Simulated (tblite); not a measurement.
Compound: C5H4N3 (doublet state).
Numbering: `[CH2:1][n:2]1[cH:3][cH:4][n:5][c:6]1[C:7]#[N:8]` (hydrogens: H9, H10 on C1; H11 on C3; H12 on C4)

The geometry is computed with GFN2-xTB (gas phase). This method treats the open shell by occupation alone, without spin polarisation.

(1) What internal coordinates does the optimisation give?

Results:

(1) 
```json
{"bond": "C1–N2", "length (pm)": "133.0", "order": "single"}
{"bond": "N2–C3", "length (pm)": "137.2", "order": "aromatic"}
{"bond": "C3–C4", "length (pm)": "137.0", "order": "aromatic"}
{"bond": "C4–N5", "length (pm)": "135.2", "order": "aromatic"}
{"bond": "N5–C6", "length (pm)": "131.5", "order": "aromatic"}
{"bond": "C6–C7", "length (pm)": "139.7", "order": "single"}
{"bond": "C7≡N8", "length (pm)": "114.9", "order": "triple"}
{"bond": "N2–C6", "length (pm)": "140.2", "order": "aromatic"}
{"bond": "C1–H9", "length (pm)": "107.3", "order": "single"}
{"bond": "C1–H10", "length (pm)": "107.3", "order": "single"}
{"bond": "C3–H11", "length (pm)": "107.0", "order": "single"}
{"bond": "C4–H12", "length (pm)": "107.1", "order": "single"}
```

Orders are formal, as drawn. A selection of angles:
```json
{"angle": "C1–N2–C3", "degrees": "128.3"}
{"angle": "C1–N2–C6", "degrees": "126.6"}
{"angle": "C3–N2–C6", "degrees": "105.1"}
{"angle": "N2–C3–C4", "degrees": "106.7"}
{"angle": "C3–C4–N5", "degrees": "110.8"}
{"angle": "C4–N5–C6", "degrees": "106.1"}
{"angle": "N5–C6–C7", "degrees": "126.6"}
{"angle": "N2–C6–N5", "degrees": "111.4"}
{"angle": "N2–C6–C7", "degrees": "122.1"}
{"angle": "C6–C7–N8", "degrees": "178.4"}
```

The 8 heavy atoms lie in one plane (0.000 Å rms). C4 (carbon bonded to C, N and H) is planar (angles 128.7°, 120.6° and 110.8°, sum 360.0°, 0.00 Å off the plane of its three neighbours). N2 (nitrogen bonded to 3 C) is planar (angles 128.3°, 126.6° and 105.1°, sum 360.0°, 0.00 Å off the plane of its three neighbours). C6 (carbon bonded to C and 2 N) is planar (angles 126.6°, 122.1° and 111.4°, sum 360.0°, 0.00 Å off the plane of its three neighbours). C3 (carbon bonded to C, N and H) is planar (angles 131.4°, 121.9° and 106.7°, sum 360.0°, 0.00 Å off the plane of its three neighbours). The 2 C–C bonds span 1.370 Å (C3–C4, aromatic) to 1.397 Å (C6–C7, drawn single), a spread of 0.027 Å. The C–N distances run from 1.149 Å (C7≡N8, drawn triple) to 1.402 Å (N2–C6, aromatic), a spread of 0.253 Å.

Point group: Cs (tolerance 0.08 Å). Its GFN2-xTB frequencies are all real (lowest 140 cm⁻¹). Torsions: H–C1–N2–C3 180° and 0°.

Hardware: an Arm Neoverse N1 with one thread, on a shared host. Cost: 0.35 s. This is the geometry optimisation.

One conformer stands for the species.
